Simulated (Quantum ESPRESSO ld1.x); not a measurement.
Th V, 86 electrons, occupied as [Rn]. All-electron calculation, non-relativistic Kohn-Sham, LDA (Slater exchange, VWN5 correlation), spin-polarised, spherical densities, point nucleus; relativity is left out, which matters for an element this heavy. Program: ld1.x of Quantum ESPRESSO 7.5.

Unscreened Slater integrals over Kohn-Sham orbitals (eV). They are taken over the spin-up orbitals.

| integral | value |
|---|---|
| F0(6p,6p) | 13.140 |
| F2(6p,6p) | 7.2541 |
| F0(6p,6s) | 13.734 |
| G1(6p,6s) | 9.4824 |
| F0(6p,5d) | 15.976 |
| F2(6p,5d) | 5.3021 |
| G1(6p,5d) | 1.4494 |
| G3(6p,5d) | 1.4427 |
| F0(6p,5p) | 16.228 |
| F2(6p,5p) | 4.7769 |
| G0(6p,5p) | 0.83546 |
| G2(6p,5p) | 1.1584 |
| F0(6s,6s) | 14.452 |
| F0(6s,5d) | 17.295 |
| G2(6s,5d) | 2.0427 |
| F0(6s,5p) | 17.606 |
| G1(6s,5p) | 1.3396 |
| F0(5d,5d) | 26.588 |
| F2(5d,5d) | 14.137 |
| F4(5d,5d) | 9.6348 |
| F0(5d,5p) | 28.020 |
| F2(5d,5p) | 14.862 |
| G1(5d,5p) | 18.837 |
| G3(5d,5p) | 11.903 |
| F0(5p,5p) | 29.758 |
| F2(5p,5p) | 16.104 |

Cost: the run behind this took 1.1 s of wall time on one thread (processor not recorded).
